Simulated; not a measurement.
Cost against result

Saddle point of CH$_{9}$AsOSi, closed shell (CH₆OSi ([CH3][SiH2][OH]) + AsH₃ → CH₇AsSi ([CH3][SiH2][AsH2]) + H₂O; bonds formed: Si1–As7, O2–H6; bonds broken: Si1–O2, H6–As7), PBE0-D4/def2-TZVP structure:

Si1  (-0.517, -0.588, 0.651)
O2  (1.300, -0.840, 0.692)
H3  (-1.260, -1.746, 0.113)
H4  (-0.531, -0.811, 2.142)
C5  (-1.236, 1.124, 0.477)
H6  (1.488, -0.549, -0.294)
As7  (0.328, -0.269, -2.061)
H8  (1.833, -0.466, 1.413)
H9  (-1.653, 1.298, -0.515)
H10  (-2.013, 1.268, 1.233)
H11  (-0.461, 1.875, 0.652)
H12  (1.454, -1.233, -2.426)
H13  (1.268, 0.936, -2.077)
(Å)

Barriers are electronic and count from the start structure reached by relaxing down the imaginary mode.

Program: an electronic-structure code. Basis: as named in each row. Cores are frozen in the correlated methods. Filled d shells of the heavier atoms are correlated. The def2 sets are not built for correlating such inner shells, so the correlated values are less sure here. B3LYP uses VWN-RPA correlation. Extrapolation: Hartree–Fock as exp(−7.88 √X), correlation as X^−2.97.

Times are rough, for one single point on 8 threads of a shared host (Arm Neoverse V2).

The estimate by CCSD(T) at an estimated basis limit (MP2 extrapolated from triple and quadruple zeta, plus CCSD(T) − MP2 in triple zeta) is 48.20 kcal/mol.

```tsv
method	basis	time (s)	barrier (kcal/mol)	method less estimate
HF	STO-3G	under 1	70.29	22.09
PBE-D4	STO-3G	under 1	36.52	-11.68
SPW92	def2-SVP	under 1	29.97	-18.23
B3LYP-D4	6-31G	under 1	36.48	-11.72
PBE-D4	def2-SVP	under 1	38.00	-10.20
PBE0-D4	def2-SVP	under 1	42.15	-6.06
SPW92	def2-TZVPP	1	32.33	-15.87
PBE-D4	def2-TZVPP	2	39.68	-8.52
BLYP-D4	def2-TZVPP	2	45.57	-2.63
B3LYP-D4	def2-TZVPP	2	48.31	0.11
BHLYP-D4	def2-TZVPP	2	52.84	4.64
CAM-B3LYP-D4	def2-TZVPP	2	50.62	2.42
PBE0-D4	def2-TZVPP	2	43.54	-4.67
r2SCAN-D4	def2-TZVPP	3	44.73	-3.47
wB97M-V	def2-SVP	3	45.37	-2.83
r2SCAN0-D4	def2-TZVPP	4	46.50	-1.70
RPA on PBE	def2-TZVPP	4	51.94	3.73
B2PLYP	def2-TZVPP	4	50.07	1.87
PBE-QIDH	def2-TZVPP	4	47.10	-1.10
wB97X-V	def2-TZVPP	6	50.18	1.98
CCSD(T)	def2-SVP	6	52.41	4.20
B97M-V	def2-TZVPP	6	50.26	2.05
wB97M-V	def2-TZVPP	6	47.50	-0.70
MP2	def2-QZVPP	20	47.08	-1.12
CCSD(T)	def2-TZVPP	180	50.21	2.01
```

All methods are single points on the PBE0-D4 structures.

The T1 diagnostic stays at or below 0.012.

Labels in which every atom is bracketed show which atoms are joined, not bond orders.
